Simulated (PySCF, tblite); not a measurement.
Parent: `[CH3:1][CH2:2][c:3]1[cH:4][cH:5][p-:6][cH:7]1` (charge -1) with C1–C2–C3–C4 -86°, [C6H8P]-.

The geometries are computed with GFN2-xTB (gas phase). One conformer each, not checked by frequencies here.

```tsv
coordinate of the parent	value
C1–C2	1.531 Å
C2–C3	1.502 Å
C3–C4	1.402 Å
C4–C5	1.377 Å
C5–P6	1.745 Å
P6–C7	1.744 Å
C3–C7	1.381 Å
C1–C2–C3	111.6°
C2–C3–C4	124.0°
C2–C3–C7	124.1°
C4–C3–C7	111.8°
C3–C4–C5	112.9°
C4–C5–P6	112.8°
C5–P6–C7	89.3°
C3–C7–P6	113.3°
```

Problem. How does the shared frame change in `[CH3:1][CH2:2][c:3]1[cH:4][p-:5][cH:6][c:7]1[CH3:8]` (charge -1) with C1–C2–C3–C4 91°, [C7H10P]-? Atoms pair as C1 = C1, C2 = C2, C3 = C3, C4 = C7, C5 = C6, P6 = P5, C7 = C4 (parent first).

Solution. 
```
  parent  relative  value in the relative  change
   C1–C2     C1–C2                1.532 Å  +0.001
   C2–C3     C2–C3                1.502 Å   0.000
   C3–C4     C3–C7                1.408 Å  +0.006
   C4–C5     C7–C6                1.380 Å  +0.003
   C5–P6     C6–P5                1.744 Å  -0.001
   P6–C7     P5–C4                1.742 Å  -0.002
   C3–C7     C3–C4                1.381 Å   0.000
C1–C2–C3  C1–C2–C3                 111.7°    +0.1
C2–C3–C4  C2–C3–C7                 124.7°    +0.7
C2–C3–C7  C2–C3–C4                 123.2°    -0.9
C4–C3–C7  C7–C3–C4                 112.1°    +0.3
C3–C4–C5  C3–C7–C6                 112.1°    -0.8
C4–C5–P6  C7–C6–P5                 113.4°    +0.6
C5–P6–C7  C6–P5–C4                  89.1°    -0.2
C3–C7–P6  C3–C4–P5                 113.4°    +0.1
```

Of the parent's bonds, C3–C4 changes most (+0.006 Å). Bonds of the relative outside the shared frame: C7–C8 1.502 Å. Point group C1 → C1.

Problem. How does the shared frame change in `[CH3:1][CH2:2][c:3]1[cH:4][p-:5][cH:6][c:7]1[CH:8]([CH3:9])[CH3:10]` (charge -1) with C1–C2–C3–C4 97°, C6–C7–C8–C9 60°, [C9H14P]-? Atoms pair as C1 = C1, C2 = C2, C3 = C3, C4 = C7, C5 = C6, P6 = P5, C7 = C4 (parent first).

Solution. 
```tsv
parent	relative	value in the relative	change
C1–C2	C1–C2	1.531 Å	0.000
C2–C3	C2–C3	1.503 Å	+0.001
C3–C4	C3–C7	1.409 Å	+0.007
C4–C5	C7–C6	1.383 Å	+0.006
C5–P6	C6–P5	1.741 Å	-0.004
P6–C7	P5–C4	1.742 Å	-0.002
C3–C7	C3–C4	1.382 Å	+0.001
C1–C2–C3	C1–C2–C3	111.8°	+0.2
C2–C3–C4	C2–C3–C7	125.6°	+1.6
C2–C3–C7	C2–C3–C4	122.3°	-1.8
C4–C3–C7	C7–C3–C4	112.1°	+0.3
C3–C4–C5	C3–C7–C6	111.8°	-1.1
C4–C5–P6	C7–C6–P5	113.6°	+0.8
C5–P6–C7	C6–P5–C4	89.0°	-0.3
C3–C7–P6	C3–C4–P5	113.5°	+0.2
```

Of the parent's bonds, C3–C4 and C4–C5 change most and about equally (+0.006 to +0.007 Å). Bonds of the relative outside the shared frame: C7–C8 1.507, C8–C9 1.532, C8–C10 1.532 Å. Point group C1 → C1.

Problem. How does the shared frame change in `[CH2:1]=[CH:2][c:3]1[cH:4][p-:5][cH:6][c:7]1[CH2:8][CH3:9]` (charge -1) with C1–C2–C3–C4 -5°, C6–C7–C8–C9 99°, [C8H10P]-? Atoms pair as C1 = C9, C2 = C8, C3 = C7, C4 = C3, C5 = C4, P6 = P5, C7 = C6 (parent first).

Solution. 
```csv
parent,relative,value in the relative,change
C1–C2,C9–C8,1.531 Å,0.000
C2–C3,C8–C7,1.502 Å,0.000
C3–C4,C7–C3,1.422 Å,+0.020
C4–C5,C3–C4,1.397 Å,+0.020
C5–P6,C4–P5,1.730 Å,-0.015
P6–C7,P5–C6,1.752 Å,+0.008
C3–C7,C7–C6,1.373 Å,-0.008
C1–C2–C3,C9–C8–C7,111.6°,0.0
C2–C3–C4,C8–C7–C3,125.0°,+1.0
C2–C3–C7,C8–C7–C6,122.6°,-1.5
C4–C3–C7,C3–C7–C6,112.4°,+0.6
C3–C4–C5,C7–C3–C4,111.0°,-1.9
C4–C5–P6,C3–C4–P5,113.9°,+1.1
C5–P6–C7,C4–P5–C6,89.3°,0.0
C3–C7–P6,C7–C6–P5,113.4°,+0.1
```

Of the parent's bonds, C3–C4 and C4–C5 change most and about equally (+0.020 Å). Bonds of the relative outside the shared frame: C1=C2 1.338, C2–C3 1.433 Å. Point group C1 → C1.

Problem. How does the shared frame change in `[CH3:1][CH2:2][c:3]1[cH:4][cH:5][p-:6][c:7]1[O:8][CH3:9]` (charge -1) with C1–C2–C3–C4 -95°, P6–C7–O8–C9 0°, [C7H10OP]-? Atoms pair as C1 = C1, C2 = C2, C3 = C3, C4 = C4, C5 = C5, P6 = P6, C7 = C7 (parent first).

Solution. 
```json
{"parent": "C1–C2", "relative": "C1–C2", "value in the relative": "1.531 Å", "change": "0.000"}
{"parent": "C2–C3", "relative": "C2–C3", "value in the relative": "1.500 Å", "change": "-0.002"}
{"parent": "C3–C4", "relative": "C3–C4", "value in the relative": "1.404 Å", "change": "+0.002"}
{"parent": "C4–C5", "relative": "C4–C5", "value in the relative": "1.373 Å", "change": "-0.004"}
{"parent": "C5–P6", "relative": "C5–P6", "value in the relative": "1.747 Å", "change": "+0.002"}
{"parent": "P6–C7", "relative": "P6–C7", "value in the relative": "1.756 Å", "change": "+0.012"}
{"parent": "C3–C7", "relative": "C3–C7", "value in the relative": "1.384 Å", "change": "+0.003"}
{"parent": "C1–C2–C3", "relative": "C1–C2–C3", "value in the relative": "111.5°", "change": "-0.1"}
{"parent": "C2–C3–C4", "relative": "C2–C3–C4", "value in the relative": "124.8°", "change": "+0.8"}
{"parent": "C2–C3–C7", "relative": "C2–C3–C7", "value in the relative": "123.8°", "change": "-0.3"}
{"parent": "C4–C3–C7", "relative": "C4–C3–C7", "value in the relative": "111.3°", "change": "-0.5"}
{"parent": "C3–C4–C5", "relative": "C3–C4–C5", "value in the relative": "113.4°", "change": "+0.5"}
{"parent": "C4–C5–P6", "relative": "C4–C5–P6", "value in the relative": "113.0°", "change": "+0.2"}
{"parent": "C5–P6–C7", "relative": "C5–P6–C7", "value in the relative": "88.9°", "change": "-0.4"}
{"parent": "C3–C7–P6", "relative": "C3–C7–P6", "value in the relative": "113.4°", "change": "+0.1"}
```

Of the parent's bonds, P6–C7 changes most (+0.012 Å). Bonds of the relative outside the shared frame: C7–O8 1.397, O8–C9 1.388 Å. Point group C1 → C1.

Problem. How does the shared frame change in `[CH3:1][CH2:2][c:3]1[cH:4][cH:5][p-:6][c:7]1[SiH3:8]` (charge -1) with C1–C2–C3–C4 90°, [C6H10PSi]-? Atoms pair as C1 = C1, C2 = C2, C3 = C3, C4 = C4, C5 = C5, P6 = P6, C7 = C7 (parent first).

Solution. 
```csv
parent,relative,value in the relative,change
C1–C2,C1–C2,1.531 Å,0.000
C2–C3,C2–C3,1.502 Å,0.000
C3–C4,C3–C4,1.395 Å,-0.007
C4–C5,C4–C5,1.382 Å,+0.005
C5–P6,C5–P6,1.738 Å,-0.007
P6–C7,P6–C7,1.774 Å,+0.030
C3–C7,C3–C7,1.396 Å,+0.015
C1–C2–C3,C1–C2–C3,111.4°,-0.2
C2–C3–C4,C2–C3–C4,123.0°,-1.0
C2–C3–C7,C2–C3–C7,124.2°,+0.1
C4–C3–C7,C4–C3–C7,112.8°,+1.0
C3–C4–C5,C3–C4–C5,113.2°,+0.3
C4–C5–P6,C4–C5–P6,112.8°,0.0
C5–P6–C7,C5–P6–C7,90.0°,+0.7
C3–C7–P6,C3–C7–P6,111.2°,-2.1
```

Of the parent's bonds, P6–C7 changes most (+0.030 Å). Bonds of the relative outside the shared frame: C7–Si8 1.847 Å. Point group C1 → C1.
